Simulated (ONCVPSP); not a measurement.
## Scattering properties, ONCV potential for Lr

* Element: lawrencium
* Generator: ONCVPSP 4.0.1
* Type: optimised norm-conserving Vanderbilt (ONCV)
* Functional: LDA (Perdew-Wang 92)
* Relativity: scalar-relativistic
* Frozen core: [Xe] 4f14 5d10
* Valence charge: 25
* Reference configuration: 5f14 6s2 6p6 7s2 (charge +1)
* Partial waves: 6s+7s: rc 2.15 bohr, ncon 5, nbas 9, qcut 4.9 1/bohr, 3 projectors, debl 0.6 Ha; 6p: rc 2.26 bohr, ncon 4, nbas 8, qcut 4.2 1/bohr, 2 projectors, debl 2 Ha; d scattering state at 0.08 Ha: rc 2.30 bohr, ncon 4, nbas 8, qcut 3.6 1/bohr, 2 projectors, debl 2.2 Ha; 5f: rc 1.40 bohr, ncon 4, nbas 8, qcut 12.9 1/bohr, 2 projectors, debl 3 Ha
* Local potential: polynomial inside 1.30 bohr (lpopt 4, dvloc0 -1 Ha)
* Core correction: polynomial model core, fcfact 0.2

In the d channel the program set the typed energies aside and used 0.050, 2.250 Ha.

The phase is arctan(r·R′/R) of the radial function R(r), unwrapped; energies in Ha, scanned from -4 to 5 Ha. A pole is an energy at which the radial function vanishes at the test radius. The pseudo phase is shifted by a multiple of π to meet the all-electron one at the reference energy, and phase errors are pseudo minus all-electron; the curves can meet again beyond the range given. Levels narrower than the energy grid can be missing from the lists of poles.

```tsv
channel	radius (bohr)	reference energy (Ha)	poles, all-electron	poles, pseudo	unbroken range about the reference energy with phases within 0.05 rad	phase error 1 Ha above the reference energy (rad)
s	2.18	-0.43	-2.81, 2.85	-2.81, 2.85	the whole range	+0.000
p	2.29	-1.40	-1.09, 4.00	-1.09, 3.63	below 4.0	-0.000
d	2.33	0.05	0.69	0.69	the whole range	-0.000
f	1.42	-0.73	0.08	0.08	the whole range	+0.000
```

Phases in the d channel:

| E (Ha) | all-electron | pseudo |
| --- | --- | --- |
| -3.98 | 1.376 | 1.376 |
| -3.74 | 1.368 | 1.367 |
| -3.50 | 1.358 | 1.358 |
| -3.26 | 1.346 | 1.346 |
| -3.02 | 1.333 | 1.333 |
| -2.78 | 1.317 | 1.317 |
| -2.54 | 1.298 | 1.298 |
| -2.30 | 1.274 | 1.274 |
| -2.06 | 1.243 | 1.243 |
| -1.82 | 1.202 | 1.201 |
| -1.58 | 1.143 | 1.143 |
| -1.34 | 1.052 | 1.052 |
| -1.10 | 0.896 | 0.895 |
| -0.86 | 0.578 | 0.577 |
| -0.62 | -0.083 | -0.084 |
| -0.38 | -0.808 | -0.808 |
| -0.14 | -1.180 | -1.180 |
| 0.10 | -1.362 | -1.362 |
| 0.34 | -1.469 | -1.469 |
| 0.58 | -1.543 | -1.543 |
| 0.82 | -1.602 | -1.602 |
| 1.06 | -1.655 | -1.655 |
| 1.30 | -1.708 | -1.708 |
| 1.54 | -1.769 | -1.770 |
| 1.78 | -1.849 | -1.850 |
| 2.02 | -1.970 | -1.971 |
| 2.26 | -2.189 | -2.189 |
| 2.50 | -2.663 | -2.663 |
| 2.74 | -3.473 | -3.474 |
| 2.98 | -4.027 | -4.029 |
| 3.22 | -4.278 | -4.280 |
| 3.46 | -4.407 | -4.409 |
| 3.70 | -4.485 | -4.487 |
| 3.94 | -4.538 | -4.540 |
| 4.18 | -4.576 | -4.579 |
| 4.42 | -4.606 | -4.609 |
| 4.66 | -4.630 | -4.634 |
| 4.90 | -4.651 | -4.655 |

Timing: the ONCVPSP run behind this needed 6.4 s of wall time on one thread (processor not recorded).
